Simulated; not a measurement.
Reactions of H6N3OV, SMILES `[NH]=[V]([NH2])([NH2])[OH]`.

Program: an electronic-structure code. Geometries: PBE0-D4/def2-TZVP. ΔE: electronic, gas phase. CCSD(T)/CBS adds triple-zeta CCSD(T) − MP2 to the extrapolated MP2 energy (def2 sets, frozen cores). DFT in def2-TZVPP. Elements past krypton have def2 core potentials. For Br, In, Sn, V, Y outer-core shells are correlated without core-valence functions, which leaves a few kJ/mol of doubt a bond. Scalar relativity is left out up to krypton. Each species was taken in one conformer, which may not be the lowest.

```tsv
reaction	ωB97X-V (kcal/mol)
`[NH]=[V]([NH2])([NH2])[OH]` + `[NH2][Y]([F])[F]` → `[NH]=[V]([NH2])([NH2])[NH2]` + `[OH][Y]([F])[F]`	-5.7
`[NH]=[V]([NH2])([NH2])[OH]` + `C[N](C)[InH2]` → `C[N](C)[V](=[NH])([NH2])[NH2]` + `[OH][InH2]`	2.9
`[NH]=[V]([NH2])([NH2])[OH]` + `C[SiH](Cl)CCl` → `[NH]=[V]([NH2])([OH])[Cl]` + `C[SiH](Cl)CN`	-17.1
`[NH]=[V]([NH2])([NH2])[OH]` + `[Cl][Sn][Br]` → `[NH]=[V]([NH2])([NH2])[Cl]` + `[OH][Sn][Br]`	5.4
```

Task: Give the CCSD(T)/CBS values in the same order. (An estimate is asked.)

Result: the program gave: -7.0, 0.5, -16.0, 4.2 kcal/mol.

Largest T1 diagnostic: 0.032, for `[NH]=[V]([NH2])([NH2])[NH2]`, so its coupled-cluster energy is less sure.

Wall times of runs on species here: PBE0-D4/def2-TZVP vibrational analysis (10 runs), 18 s to 6.2 min each. They ran on 2 to 4 threads of various AMD EPYC, Arm Neoverse and Intel Xeon processors (where recorded), plus one NVIDIA H100 GPU for one of the runs. Some shared hosts and GPUs; development build.
